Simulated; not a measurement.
Values are calculated unless marked as measured or tabulated.
All-electron atom: Re2+ in [Xe] 4f14 5d5.

Level of theory: non-relativistic Kohn-Sham, LDA (Slater exchange, Perdew-Wang correlation), spin-unpolarised, spherical densities, point nucleus; relativity is left out, which matters for an element this heavy (a radial shooting solver on a logarithmic mesh with Libxc functionals).

Energy parts (eV):
| part | energy |
|---|---|
| total | -429378.44 |
| kinetic | 429225.41 |
| electron-nucleus | -1021586.93 |
| Hartree | 171287.15 |
| exchange-correlation | -8304.08 |

Orbitals (lengths in bohr, moments of r in powers of bohr; <r^-3> diverges for s and p1/2):
1s: occ. 2; eigenvalue (eV) -65531.78; <1/r> 74.41; <r^2> 0.0005456
2s: occ. 2; eigenvalue (eV) -10821.08; <1/r> 17.46; <r^2> 0.008529
2p: occ. 6; eigenvalue (eV) -10382.85; <r^-3> 14800; <1/r> 17.50; <r^2> 0.006300
3s: occ. 2; eigenvalue (eV) -2496.074; <1/r> 6.723; <r^2> 0.05337
3p: occ. 6; eigenvalue (eV) -2291.591; <r^-3> 3174; <1/r> 6.678; <r^2> 0.04929
3d: occ. 10; eigenvalue (eV) -1909.052; <r^-3> 561.0; <1/r> 6.604; <r^2> 0.03824
4s: occ. 2; eigenvalue (eV) -517.9457; <1/r> 2.908; <r^2> 0.2615
4p: occ. 6; eigenvalue (eV) -431.9886; <r^-3> 728.6; <1/r> 2.818; <r^2> 0.2705
4d: occ. 10; eigenvalue (eV) -274.7391; <r^-3> 111.9; <1/r> 2.624; <r^2> 0.2922
5s: occ. 2; eigenvalue (eV) -85.6203; <1/r> 1.162; <r^2> 1.449
4f: occ. 14; eigenvalue (eV) -68.1529; <r^-3> 22.00; <1/r> 2.212; <r^2> 0.3921
5p: occ. 6; eigenvalue (eV) -60.1413; <r^-3> 109.8; <1/r> 1.046; <r^2> 1.773
5d: occ. 5; eigenvalue (eV) -22.3685; <r^-3> 8.822; <1/r> 0.7417; <r^2> 3.578
6s: occ. 0; eigenvalue (eV) -18.0542; <1/r> 0.4307; <r^2> 9.548
6p: occ. 0; eigenvalue (eV) -12.9690; <r^-3> 12.67; <1/r> 0.3632; <r^2> 13.39

The highest occupied level is 5d at -22.368 eV. The density falls to 0.001 e/bohr^3 at r = 3.66 bohr.

The calculation behind this took 0.11 s of wall time on one thread (processor not recorded).
